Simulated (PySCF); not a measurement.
Members of one family of related compounds. Level of theory: TDDFT CAM-B3LYP/def2-SVPD, vertical, gas phase, core orbitals frozen in the response in PySCF 2.14.0, density-fitted response routines. Geometries: PBE0-D3(BJ)/def2-SVP; one conformer of each isolated species. Triplets are in the Tamm–Dancoff approximation. 'Strongest' means the level of largest summed f among the lowest 15 singlets; it needn't be the same kind of state in each.

Question: Rank by computed HOMO energy, highest first.
A. `C[O](C)->[Ti]([F])([F])([F])([F])<-[O](C)C` (trans-Ti(OMe2)2F4)
B. `CC#[N]->[Ti]([F])([F])([F])([F])<-[N]#CC` (trans-Ti(NCMe)2F4)
C. `C[S]1CC[S](C)->[Ti]<-1([F])([F])([F])[F]` (TiF4(dth))
D. `[F][Ti]([F])([F])([F])(<-[n]1ccccc1)<-[n]1ccccc1` (cis-Ti(py)2F4)
E. `[F][Ti]([F])([F])([F])(<-[O]1CCCC1)<-[O]1CCCC1` (cis-Ti(THF)2F4)

Answer: C (-9.03 eV), D (-9.40 eV), E (-9.64 eV), A (-10.30 eV), B (-10.95 eV).

```json
{"SMILES": "C[S]1CC[S](C)->[Ti]<-1([F])([F])([F])[F]", "HOMO (eV)": "-9.03", "LUMO (eV)": "-1.14", "S1 (eV)": "4.56", "f (strongest)": "0.09", "strongest (eV)": "6.42", "S1 mainly": "H→L (98%)"}
{"SMILES": "[F][Ti]([F])([F])([F])(<-[n]1ccccc1)<-[n]1ccccc1", "HOMO (eV)": "-9.40", "LUMO (eV)": "-0.95", "S1 (eV)": "5.44", "f (strongest)": "0.09", "strongest (eV)": "5.50", "S1 mainly": "H→L (52%)"}
{"SMILES": "[F][Ti]([F])([F])([F])(<-[O]1CCCC1)<-[O]1CCCC1", "HOMO (eV)": "-9.64", "LUMO (eV)": "-0.64", "S1 (eV)": "5.61", "f (strongest)": "0.01", "strongest (eV)": "5.71", "S1 mainly": "H→L (97%)"}
{"SMILES": "C[O](C)->[Ti]([F])([F])([F])([F])<-[O](C)C", "HOMO (eV)": "-10.30", "LUMO (eV)": "-0.96", "S1 (eV)": "5.87", "f (strongest)": "0.08", "strongest (eV)": "6.10", "S1 mainly": "H→L (94%)"}
{"SMILES": "CC#[N]->[Ti]([F])([F])([F])([F])<-[N]#CC", "HOMO (eV)": "-10.95", "LUMO (eV)": "-0.49", "S1 (eV)": "6.11", "f (strongest)": "0.01", "strongest (eV)": "6.80", "S1 mainly": "H→L/L+1 (≥94%)"}
```

H and L stand for HOMO and LUMO. A slash joins orbitals within 0.01 eV of each other, whose weights are summed (≥ marks a lower bound).

Cost: 5 timed runs behind this (TDDFT CAM-B3LYP/def2-SVPD; inputs of 17 to 31 atoms) needed 79 s to 9.5 min of wall time each (median 3.3 min), on 2 threads of various AMD EPYC and Intel Xeon processors. The hosts were shared with other jobs.
